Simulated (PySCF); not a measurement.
Level of theory: PBE0-D4/def2-TZVP (PySCF 2.14.0).

```python
import json, numpy as np
from pyscf import gto, dft
from fastk import lowrank_exchange
atoms = """
F     -0.857898     1.339891    -0.076028
Si    -0.105706    -0.058200    -0.000434
Cl     1.901883     0.276482     0.038658
H     -0.436897    -0.828420    -1.214298
H     -0.501381    -0.729753     1.252103
"""
def scf(charge, spin, dm0=None):
    mol = gto.M(atom=atoms, basis='def2-tzvp', ecp={}, charge=charge, spin=spin, verbose=4, max_memory=4172)
    mf = dft.KS(mol, xc='pbe0').density_fit(auxbasis="def2-universal-jkfit")
    mf.disp = 'd4'
    mf.grids.level = 3
    mf.conv_tol = 1e-8
    mf.max_cycle = 60
    mf.kernel(dm0)
    if not mf.converged:
        mf = mf.newton().run(mf.mo_coeff, mf.mo_occ).undo_soscf()
    return mf
mf = scf(0, 0)
lowrank_exchange(mf)  # same exchange matrices as the stock routine, built faster for response steps
e, occ = np.ravel(mf.mo_energy), np.ravel(mf.mo_occ)
ev = 27.211386245988
occupied, empty = np.sort(e[occ > 0]) * ev, np.sort(e[occ == 0]) * ev
print("highest occupied levels (eV):", np.round(occupied[-6:], 3))
print("lowest empty levels (eV):", np.round(empty[:6], 3))
res = dict(converged=bool(mf.converged), energy=mf.e_tot, dispersion=float(mf.get_dispersion()) if mf.do_disp() else 0.0, nlc=bool(mf.do_nlc()), nao=mf.mol.nao, cycles=mf.cycles,
           occupied=occupied[-8:].tolist(), empty=empty[:8].tolist(), dipole=mf.dip_moment().tolist(), s2=float(mf.spin_square()[0]),
           mulliken=mf.mulliken_pop(verbose=3)[1].tolist(), meta_lowdin=mf.mulliken_meta(verbose=3)[1].tolist())
mf.grids = dft.gen_grid.Grids(mf.mol).set(level=1).build()  # coarser grid for the response steps
for singlet, n in ((True, 6), (False, 3)):
    td = mf.TDA(); td.singlet = singlet; td.nstates = n; td.conv_tol = 1e-4; td.kernel(); td.analyze(verbose=3)
    res["singlets" if singlet else "triplets"] = dict(e=(td.e * ev).tolist(), converged=np.ravel(td.converged).tolist(), f=td.oscillator_strength().tolist() if singlet else None)
dm = mf.make_rdm1()
res["vertical"] = []
for charge, spin in [(1, 1)]:
    ion = scf(charge, spin, np.array([dm / 2, dm / 2]) if dm.ndim == 2 else dm.sum(0))
    res["vertical"].append(dict(charge=charge, spin=spin, energy=ion.e_tot, converged=bool(ion.converged), s2=float(ion.spin_square()[0]), homo=float(np.ravel(ion.mo_energy)[np.ravel(ion.mo_occ) > 0].max() * ev)))
json.dump(res, open("result.json", "w"))
```

Output (fastk is a local helper that only speeds up exchange builds; the second block of atomic charges is the meta-Löwdin one):

```
nuclear repulsion = 151.525380490441
number of shells = 45
number of NR pGTOs = 188
number of NR cGTOs = 117
basis = def2-tzvp
ecp = {}

******** <class 'pyscf.df.df_jk.DFRKS'> ********
method = DFRKS
initial guess = minao
damping factor = 0
level_shift factor = 0
DIIS = <class 'pyscf.scf.diis.CDIIS'>
diis_start_cycle = 1
diis_space = 8
diis_damp = 0
SCF conv_tol = 1e-08
SCF conv_tol_grad = None
SCF max_cycles = 60
direct_scf = False
XC library pyscf.dft.libxc version 7.1.2
    S. Lehtola, C. Steigemann, M. J. T. Oliveira, and M. A. L. Marques,  SoftwareX 7, 1–5 (2018)
XC functionals = pbe0
    C. Adamo and V. Barone,  J. Chem. Phys. 110, 6158 (1999)
    M. Ernzerhof and G. E. Scuseria,  J. Chem. Phys. 110, 5029 (1999)
radial grids:
    Treutler-Ahlrichs [JCP 102, 346 (1995); DOI:10.1063/1.469408] (M4) radial grids

becke partition: Becke, JCP 88, 2547 (1988); DOI:10.1063/1.454033
grids dens level: 3
symmetrized grids: False
small_rho_cutoff = 0
Initial guess from minao.
tot grids = 71944
******** <class 'pyscf.df.df.DF'> ********
auxbasis = def2-universal-jkfit
Calc dispersion correction with DFTD4.
Parameters: xc=pbe0, atm=True
init E= -850.638622029865
  HOMO = -0.347604380234153  LUMO = -0.0286445238387165  gap/eV = 8.67934
cycle= 1 E= -850.498958122566  delta_E= 0.14  |g|= 0.549  |ddm|= 1.75
  HOMO = -0.324636050849428  LUMO = -0.00842949295338824  gap/eV = 8.60442
cycle= 2 E= -850.431979859621  delta_E= 0.067  |g|= 0.876  |ddm|= 0.672
  HOMO = -0.335704833225217  LUMO = 0.00032054505971718  gap/eV = 9.14372
cycle= 3 E= -850.548815296856  delta_E= -0.117  |g|= 0.0509  |ddm|= 0.391
  HOMO = -0.342038349139933  LUMO = 0.00266929503994083  gap/eV = 9.37997
cycle= 4 E= -850.549230101955  delta_E= -0.000415  |g|= 0.0251  |ddm|= 0.0561
  HOMO = -0.340804885568933  LUMO = 0.00184399125508517  gap/eV = 9.32395
cycle= 5 E= -850.549352123355  delta_E= -0.000122  |g|= 0.00346  |ddm|= 0.0189
  HOMO = -0.340727326040766  LUMO = 0.00207956088344855  gap/eV = 9.32825
cycle= 6 E= -850.549354421926  delta_E= -2.3e-06  |g|= 0.00115  |ddm|= 0.00274
  HOMO = -0.340759260287808  LUMO = 0.0020091110357831  gap/eV = 9.32720
cycle= 7 E= -850.549354764098  delta_E= -3.42e-07  |g|= 0.00016  |ddm|= 0.000796
  HOMO = -0.340729120967837  LUMO = 0.00202443949326372  gap/eV = 9.32680
cycle= 8 E= -850.549354768937  delta_E= -4.84e-09  |g|= 4.04e-05  |ddm|= 0.000172
  HOMO = -0.340738650245755  LUMO = 0.00202035647061646  gap/eV = 9.32695
Extra cycle  E= -850.54935476887  delta_E= 6.75e-11  |g|= 4.87e-05  |ddm|= 5.62e-05
converged SCF energy = -850.54935476887
highest occupied levels (eV): [-13.193 -13.144 -10.958 -10.763  -9.824  -9.272]
lowest empty levels (eV): [0.055 0.51  1.493 2.227 4.15  4.315]
Calc dispersion correction with DFTD4.
Parameters: xc=pbe0, atm=True
Dipole moment(X, Y, Z, Debye): -0.44123, -1.24420,  0.03825
 ** Mulliken atomic charges  **
charge of    0F =     -0.29332
charge of    1Si =      0.55493
charge of    2Cl =     -0.22322
charge of    3H =     -0.01919
charge of    4H =     -0.01919
 ** Mulliken atomic charges  **
charge of    0F =     -0.49656
charge of    1Si =      0.98807
charge of    2Cl =     -0.28006
charge of    3H =     -0.10572
charge of    4H =     -0.10572
tot grids = 22976

******** <class 'pyscf.tdscf.rks.TDA'> for <class 'pyscf.df.df_jk.DFRKS'> ********
nstates = 6 singlet
deg_eia_thresh = 1.000e-03
wfnsym = None
conv_tol = 0.0001
eigh lindep = 1e-12
eigh level_shift = 0
eigh max_cycle = 100

Excitation energies (eV)
[7.78751258 8.16833969 8.62172115 8.85152578 9.18528327 9.50837985]

** Singlet excitation energies and oscillator strengths **
Excited State   1:      7.78751 eV    159.21 nm  f=0.0074
Excited State   2:      8.16834 eV    151.79 nm  f=0.0077
Excited State   3:      8.62172 eV    143.80 nm  f=0.0316
Excited State   4:      8.85153 eV    140.07 nm  f=0.0243
Excited State   5:      9.18528 eV    134.98 nm  f=0.0000
Excited State   6:      9.50838 eV    130.39 nm  f=0.0248

******** <class 'pyscf.tdscf.rks.TDA'> for <class 'pyscf.df.df_jk.DFRKS'> ********
nstates = 3 triplet
deg_eia_thresh = 1.000e-03
wfnsym = None
conv_tol = 0.0001
eigh lindep = 1e-12
eigh level_shift = 0
eigh max_cycle = 100

Excitation energies (eV)
[7.34099777 7.70585013 7.96237794]

** Triplet excitation energies and oscillator strengths **
Excited State   1:      7.34100 eV    168.89 nm  f=0.0000
Excited State   2:      7.70585 eV    160.90 nm  f=0.0000
Excited State   3:      7.96238 eV    155.71 nm  f=0.0000

nuclear repulsion = 151.525380490441
number of shells = 45
number of NR pGTOs = 188
number of NR cGTOs = 117
basis = def2-tzvp
ecp = {}

******** <class 'pyscf.df.df_jk.DFUKS'> ********
method = DFUKS
initial guess = minao
damping factor = 0
level_shift factor = 0
DIIS = <class 'pyscf.scf.diis.CDIIS'>
diis_start_cycle = 1
diis_space = 8
diis_damp = 0
SCF conv_tol = 1e-08
SCF conv_tol_grad = None
SCF max_cycles = 60
direct_scf = False
number electrons alpha = 21  beta = 20
XC library pyscf.dft.libxc version 7.1.2
    S. Lehtola, C. Steigemann, M. J. T. Oliveira, and M. A. L. Marques,  SoftwareX 7, 1–5 (2018)
XC functionals = pbe0
    C. Adamo and V. Barone,  J. Chem. Phys. 110, 6158 (1999)
    M. Ernzerhof and G. E. Scuseria,  J. Chem. Phys. 110, 5029 (1999)
radial grids:
    Treutler-Ahlrichs [JCP 102, 346 (1995); DOI:10.1063/1.469408] (M4) radial grids

becke partition: Becke, JCP 88, 2547 (1988); DOI:10.1063/1.454033
grids dens level: 3
symmetrized grids: False
small_rho_cutoff = 0
tot grids = 71944
******** <class 'pyscf.df.df.DF'> ********
auxbasis = def2-universal-jkfit
Calc dispersion correction with DFTD4.
Parameters: xc=pbe0, atm=True
init E= -850.548880917332
  alpha nocc = 21  HOMO = -0.340731203438108  LUMO = 0.00202287319617454
  beta  nocc = 20  HOMO = -0.361004510254872  LUMO = -0.340731203438111

WARN: HOMO -0.340731203438108 >= LUMO -0.340731203438111

cycle= 1 E= -850.09008615806  delta_E= 0.459  |g|= 0.201  |ddm|= 0.501
  alpha nocc = 21  HOMO = -0.639473858562004  LUMO = -0.255414185353829
  beta  nocc = 20  HOMO = -0.661293085536251  LUMO = -0.566673982925032
  HOMO = -0.639473858562  LUMO = -0.566673982925  gap/eV = 1.98099
cycle= 2 E= -850.076260260904  delta_E= 0.0138  |g|= 0.276  |ddm|= 0.468
  alpha nocc = 21  HOMO = -0.635276563044985  LUMO = -0.241303356738613
  beta  nocc = 20  HOMO = -0.626506692934652  LUMO = -0.535764189541794
  HOMO = -0.626506692935  LUMO = -0.535764189542  gap/eV = 2.46923
cycle= 3 E= -850.114755016117  delta_E= -0.0385  |g|= 0.0915  |ddm|= 0.291
  alpha nocc = 21  HOMO = -0.632081387049893  LUMO = -0.226397216768849
  beta  nocc = 20  HOMO = -0.622236292203339  LUMO = -0.523799798098239
  HOMO = -0.622236292203  LUMO = -0.523799798098  gap/eV = 2.67859
cycle= 4 E= -850.118960424826  delta_E= -0.00421  |g|= 0.0157  |ddm|= 0.0694
  alpha nocc = 21  HOMO = -0.630825823370212  LUMO = -0.225286912057789
  beta  nocc = 20  HOMO = -0.621814098302063  LUMO = -0.519150217235506
  HOMO = -0.621814098302  LUMO = -0.519150217236  gap/eV = 2.79363
cycle= 5 E= -850.119074687541  delta_E= -0.000114  |g|= 0.00783  |ddm|= 0.0147
  alpha nocc = 21  HOMO = -0.631782559620161  LUMO = -0.226246586350602
  beta  nocc = 20  HOMO = -0.621652265718177  LUMO = -0.518688143430701
  HOMO = -0.621652265718  LUMO = -0.518688143431  gap/eV = 2.80180
cycle= 6 E= -850.119093186794  delta_E= -1.85e-05  |g|= 0.00563  |ddm|= 0.00916
  alpha nocc = 21  HOMO = -0.631767245315263  LUMO = -0.226011222931689
  beta  nocc = 20  HOMO = -0.621661215168536  LUMO = -0.518482608530427
  HOMO = -0.621661215169  LUMO = -0.51848260853  gap/eV = 2.80763
cycle= 7 E= -850.119111443387  delta_E= -1.83e-05  |g|= 0.00153  |ddm|= 0.00408
  alpha nocc = 21  HOMO = -0.631790845511761  LUMO = -0.22610972852509
  beta  nocc = 20  HOMO = -0.621745571266698  LUMO = -0.518495884474547
  HOMO = -0.621745571267  LUMO = -0.518495884475  gap/eV = 2.80957
cycle= 8 E= -850.119113170243  delta_E= -1.73e-06  |g|= 0.000404  |ddm|= 0.00168
  alpha nocc = 21  HOMO = -0.631761472661069  LUMO = -0.226106111473178
  beta  nocc = 20  HOMO = -0.621755477278272  LUMO = -0.518490627174337
  HOMO = -0.621755477278  LUMO = -0.518490627174  gap/eV = 2.80998
cycle= 9 E= -850.119113317541  delta_E= -1.47e-07  |g|= 0.000164  |ddm|= 0.000574
  alpha nocc = 21  HOMO = -0.631734692259787  LUMO = -0.226098415604707
  beta  nocc = 20  HOMO = -0.621762705181475  LUMO = -0.518489844396115
  HOMO = -0.621762705181  LUMO = -0.518489844396  gap/eV = 2.81020
cycle= 10 E= -850.119113336578  delta_E= -1.9e-08  |g|= 8.49e-05  |ddm|= 0.000193
  alpha nocc = 21  HOMO = -0.631721570780317  LUMO = -0.226096436168023
  beta  nocc = 20  HOMO = -0.621769117306659  LUMO = -0.518495209257921
  HOMO = -0.621769117307  LUMO = -0.518495209258  gap/eV = 2.81023
cycle= 11 E= -850.119113342423  delta_E= -5.84e-09  |g|= 2.31e-05  |ddm|= 0.000109
  alpha nocc = 21  HOMO = -0.631714499930122  LUMO = -0.226089976908837
  beta  nocc = 20  HOMO = -0.621768297791822  LUMO = -0.518494511091284
  HOMO = -0.621768297792  LUMO = -0.518494511091  gap/eV = 2.81022
Extra cycle  E= -850.119113342411  delta_E= 1.18e-11  |g|= 2.7e-05  |ddm|= 4.29e-05
converged SCF energy = -850.119113342411  <S^2> = 0.75888193  2S+1 = 2.0088623
```

Cost: roughly 40 core-seconds.
